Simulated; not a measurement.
Values are calculated unless marked as measured or tabulated.
All-electron atom: Zn2+ in [Ne] 3s1 3p6 3d10 4f1 (not the ground configuration). Code: a radial shooting solver on a logarithmic mesh with Libxc functionals. Model: Dirac Kohn-Sham, LDA (Slater exchange, Perdew-Wang correlation), spin-unpolarised, spherical densities, finite nucleus; open shells are shared between the two j in proportion to 2j + 1; Fermi nuclear charge, rms radius 3.9283 fm.

X-ray form factor f0, the Fourier transform of the density (f0(0) = 28):

sin(theta)/lambda (1/angstrom)  f0 (electrons)
0.05                                    27.237
0.1                                     26.064
0.15                                    24.975
0.2                                     23.663
0.25                                    22.142
0.3                                     20.529
0.4                                     17.352
0.5                                     14.549
0.6                                     12.270
0.8                                      9.188
1                                        7.481
1.25                                     6.279
1.5                                      5.439
2                                        4.012

The calculation behind this needed 0.16 s of wall time on one thread of Arm Neoverse N1. The host was shared with other jobs, which can slow a run.
